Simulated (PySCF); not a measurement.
Input of a response calculation (the driver script's job line, then coordinates in Å):

```
{"job": {"kind": "uv", "xc": "CAM-B3LYP", "basis": "def2-SVPD", "nstates": 8, "ntriplets": 3}, "charge": 0, "multiplicity": 1}
Si     2.102813     0.055138     0.208091
C      0.291547    -0.488101     0.396035
C     -0.719880     0.563633     0.899373
C     -1.681194     0.119519    -0.202634
Cl    -2.446084     1.420213    -1.145527
C     -0.545006    -0.634550    -0.892861
H      2.651536     0.318052     1.538847
H      2.137388     1.272690    -0.602603
H      2.845701    -1.017669    -0.454349
H      0.214805    -1.396430     0.996250
H     -0.376231     1.585991     0.754665
H     -1.081811     0.453711     1.919988
H     -2.489080    -0.522687     0.148821
H     -0.774849    -1.646305    -1.221890
H     -0.134068    -0.075217    -1.731050
```

The program printed, after the SCF cycles:

```
converged SCF energy = -907.0899251080

Static polarisability (au): isotropic 86.063, principal 77.018 78.030 103.142

Singlet excitations
state   eV       nm        f      main configurations
  1   7.2780    170.4   0.02870   H->L+1 0.32, H->L 0.22, H->L+4 0.18
  2   7.3849    167.9   0.00028   H-1->L+1 0.36, H-1->L+4 0.34, H-1->L 0.13
  3   7.6333    162.4   0.00533   H->L 0.60, H-2->L 0.13, H->L+2 0.09
  4   7.9345    156.3   0.04557   H->L+2 0.73, H-2->L 0.12
  5   8.1156    152.8   0.05101   H-1->L+2 0.55, H-1->L 0.31
  6   8.2582    150.1   0.00054   H->L+3 0.77
  7   8.3412    148.6   0.03718   H->L+5 0.34, H-2->L+1 0.20, H->L+1 0.14
  8   8.3934    147.7   0.15367   H->L+1 0.22, H-2->L 0.20, H->L+5 0.11

Triplet excitations (Tamm-Dancoff, eV): 6.6867 6.7579 7.2935
```

Level of theory: TDDFT CAM-B3LYP/def2-SVPD, vertical, gas phase, core orbitals frozen in the response in PySCF. Geometry: GFN2-xTB, one conformer, isolated molecule.

(1) What is the gap between the lowest singlet and the lowest triplet?

(2) What is the total energy of state 4 at this geometry?

(3) Give the energy of state 4 in hartree, cm⁻¹ and kJ/mol.

(4) What is the polarisability anisotropy, √(½[(α1 − α2)² + (α2 − α3)² + (α3 − α1)²])?

(5) What transition dipole goes with state 8?

(6) Write the structure that the coordinates describe.

Answers

(1) 7.2780 − 6.6867 = 0.5913 eV (full response against Tamm–Dancoff).

(2) -907.08993 + 0.29159 = -906.79834 hartree.

(3) 0.29159 hartree, 63996 cm⁻¹, 765.6 kJ/mol.

(4) 25.63 au.

(5) |μ|² = 3f / (2ΔE) = 3 × 0.1537 / (2 × 0.3085) = 0.747 au, so |μ| = 2.20 D.

(6) `Cl[C@H]1C[C@H](C1)[SiH3]` (C4H9ClSi), point group Cs.

H and L stand for HOMO and LUMO.

On an Arm Neoverse N1 with one thread, no GPU, on a shared host, this took 74 s of wall time and 0.92 GiB of memory at its peak.

Without π bonds the low states are Rydberg-like; a valence basis with one diffuse set may place them up to an eV too high.
